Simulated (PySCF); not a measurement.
# Ionisation energy of Am⁹¹⁺ by level of theory

Am⁹¹⁺ [He] 2s2 (1S) → Am⁹²⁺ [He] 2s1 (2S), as a difference of total energies. Calculation: PySCF 2.14, in an uncontracted even-tempered set (18 s from 86 bohr⁻², ratio 2.2; 8 p from 130 bohr⁻², ratio 2.4; 5 d from 390 bohr⁻², ratio 2.4; 5 f from 580 bohr⁻², ratio 2.4; 4 g from 870 bohr⁻², ratio 2.4); the spin-free X2C one-electron Hamiltonian (Gaussian nucleus). Correlated levels: nothing frozen; virtual orbitals above 40 to 60 times the deepest correlated orbital energy dropped. The calculations carry no spin-orbit coupling.

| method | ionisation energy (eV) |
| --- | --- |
| UHF | 35131.4 |
| LDA | 35113.4 |
| PBE | 35146.7 |
| PBE0 | 35143.2 |
| r2SCAN | 35128.9 |
| M06-2X | 35150.1 |
| B97-3 | 35139.0 |
| MP2 (all electrons) | 35135.1 |
| SCS-MP2 (all electrons) | 35135.8 |

Problem. How much does correlation contribute at MP2 (all electrons)?

Solution. 35135.1 − (35131.4) = 3.7 eV, measured against UHF.

For this ion Breit and QED terms and the two-electron picture change, all absent here, outweigh the differences among the correlated methods.

For comparison: 35100 ± 300 eV (theoretical estimate listed by NIST; NIST Atomic Spectra Database, ionization energies).
